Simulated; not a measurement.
Reactions of BH6NOSi, SMILES `NBO[SiH3]`.

Computed with an electronic-structure code on PBE0-D4/def2-TZVP structures; ΔE is electronic, products minus reactants. CBS: MP2 limit from def2 TZ/QZ plus the TZ coupled-cluster correction, frozen cores. This one scheme is used for every species. Functionals use def2-TZVPP. B3LYP here is the variant with VWN-RPA as its local correlation; programs differ in this. For Br, Ga, Ge, Se outer-core shells are correlated without core-valence functions, which leaves a few kJ/mol of doubt a bond. Scalar relativity is left out up to krypton. One conformer a species, not always the lowest. Close contacts that the SMILES don't draw, and that count in the energies: H···Al 2.00 Å in `C[SiH]([AlH2])N[SiH3]`.

| reaction | B3LYP-D4 (eV) | r2SCAN-D4 (eV) | B2PLYP (eV) | ωB97M-V (eV) |
| --- | --- | --- | --- | --- |
| `NBO[SiH3]` + `[OH][Al]([F])[SH]` → `[F][Al]([SH])[O][SiH3]` + `NBO` | -0.22 | -0.21 | -0.22 | -0.21 |
| `NBO[SiH3]` + `OC[B](Cl)[GeH3]` → `NB(O)O[SiH3]` + `C[B](Cl)[GeH3]` | -2.19 | -2.25 | -2.22 | -2.21 |
| `NBO[SiH3]` + `O=CC([SiH3])=S` → `O=CBO[SiH3]` + `NC([SiH3])=S` | 1.04 | 1.01 | 1.11 | 1.05 |
| `NBO[SiH3]` + `SB[SiH2][SeH]` → `NB[SiH2][SeH]` + `[SiH3]OBS` | 0.06 | 0.08 | 0.06 | 0.07 |
| `NBO[SiH3]` + `C[SiH](N)[AlH2]` → `C[SiH]([AlH2])N[SiH3]` + `NBO` | 0.18 | 0.09 | 0.24 | 0.12 |
| `NBO[SiH3]` + NH₃ → `NBN` + `O[SiH3]` | 0.33 | 0.31 | 0.32 | 0.31 |
| `NBO[SiH3]` + `N=[CH][GeH2][SH]` → `N=CBN` + `[SiH3][O][GeH2][SH]` | 0.53 | 0.53 | 0.53 | 0.54 |
| `NBO[SiH3]` + `C#COCC` → `CB(N)O[SiH3]` + `C#COC` | -0.31 | -0.32 | -0.29 | -0.31 |
| `NBO[SiH3]` + `C[SiH](N)S` → `C[SiH](S)N[SiH3]` + `NBO` | 0.33 | 0.32 | 0.38 | 0.32 |
| `NBO[SiH3]` + `[F][GaH][Br]` → `FBO[SiH3]` + `[NH2][GaH][Br]` | 0.11 | 0.11 | 0.10 | 0.09 |

Question: Give the CCSD(T)/CBS values in the same order. (Best estimate.)

Answer: Computed: -0.22, -2.24, 1.14, 0.08, 0.14, 0.33, 0.52, -0.30, 0.32, 0.02 eV.

Largest T1 diagnostic: 0.018, for `NC([SiH3])=S`.

Wall times of runs on species here (4 to 15 atoms): PBE0-D4/def2-TZVPP single point (29 runs), 0.46 to 4.7 s each on 2 to 4 threads, plus one NVIDIA H100 GPU for 2 of the runs; PBE0-D4/def2-TZVP vibrational analysis (18 runs), 7.5 s to 2.8 min each on 2 to 4 threads. They ran on various AMD EPYC, Arm Neoverse and Intel Xeon processors (where recorded). Some hosts and some GPUs were shared, and the program was a development build.
